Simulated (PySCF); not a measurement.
A GIAO shielding run with PySCF 2.14 (density fitting, non-relativistic, gas phase) on SMILES S1[Si@@H](C)S[C@H](C#N)C1, C₄H₇NS₂Si:

```
$ OMP_NUM_THREADS=1 python probes_run.py task.json out

{"job": {"kind": "nmr", "xc": "PBE0", "basis": "pcSseg-1"}, "charge": 0, "multiplicity": 1}
C     -2.745242    -0.165754     0.259901
Si    -0.952338     0.026093     0.819221
S      0.054465     1.695958    -0.102509
C      1.278536     0.719251    -1.047149
C      1.697645    -0.546291    -0.315872
C      2.352893    -0.263168     0.933302
N      2.830950    -0.041296     1.947402
S      0.231047    -1.603050     0.033675
H     -3.332813     0.681058     0.598085
H     -3.181028    -1.065877     0.680752
H     -2.832017    -0.224013    -0.822778
H     -0.733918     0.106750     2.255627
H      2.135651     1.374787    -1.204586
H      0.834656     0.464072    -2.009876
H      2.357100    -1.150532    -0.946960
```

Hardware: 1 thread of an Intel Xeon, shared host. The job also computes population analyses, field gradients, ring-centre shieldings.

**Question.** How large is the calculation?

**Answer.** 84 electrons, 192 basis functions and 1061 auxiliary functions.

**Question.** How long does it take, and how much memory does it need?

**Answer.** 110 s of wall time, with 14 SCF cycles and 5 response iterations; peak memory 0.9 GiB. Times on a shared host scatter by some tens of per cent.
